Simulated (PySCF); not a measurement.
Calculated NMR data

PySCF 2.14.0 with density-fitted response routines calculation with GIAO PBE0/pcSseg-1 shieldings and geometry: GFN2-xTB; no solvent model, rapidly exchanging positions averaged, non-relativistic Hamiltonian, one computed conformer.

References, each an isolated molecule treated in the same way: $^{1}$H (σ = 31.72 ppm), $^{13}$C (σ = 186.93 ppm) vs TMS. Splittings of carbon signals by F and P are missing where no couplings were computed. Where no couplings were computed, multiplicities follow the n + 1 count of equivalent neighbours, and m marks all less simple cases (inequivalent or close neighbours, rings, F or P nearby). Shifts are as computed. Against solution values, carbons near 30 ppm lie about +3 ppm off and those near 130 ppm about +5 ppm. Of 1211 compounds with measured shifts, 218 miss one by over three times the rms of a fit or turn the order of signals round; such compounds aren't used in these exercises. OH and NH positions are gas-phase values without hydrogen bonding to other molecules.

Compound 1 (C₇H₄FNO). $^{1}$H NMR (500 MHz, computed): δ 8.21 (m, 1H), 7.90 (s, 1H), 7.59 (m, 1H), 7.54 (m, 1H). $^{13}$C{$^{1}$H} NMR (computed): δ 169.8 (C), 157.4 (C), 157.0 (CH), 143.5 (C), 127.2 (CH), 118.4 (CH), 104.2 (CH). Structure: `Fc1ccc2ncoc2c1`.

Compound 2 (C₃H₁₁NOSi₃). $^{1}$H NMR (500 MHz, computed): δ 7.44 (m, 1H), 7.42 (m, 1H), 5.32 (m, 1H), 5.27 (m, 1H), 5.24 (m, 1H), 5.22 (m, 1H), 5.14 (m, 1H), 0.42 (br s, 1H), 0.24 (m, 3H). $^{13}$C{$^{1}$H} NMR (computed): δ 159.1 (CH), 156.0 (CH), -0.4 (CH3). Structure: SMILES N1[Si@@H](O[SiH2]C)C=C[SiH2]1.

Of two timed runs behind this (PBE0/pcSseg-1 NMR shielding; inputs of 14 to 19 atoms), the shorter needed 48 s of wall time and the longer 90 s, on one thread of Intel Xeon at 2.7 GHz (where recorded). Some hosts were shared with other jobs, which can slow a run.
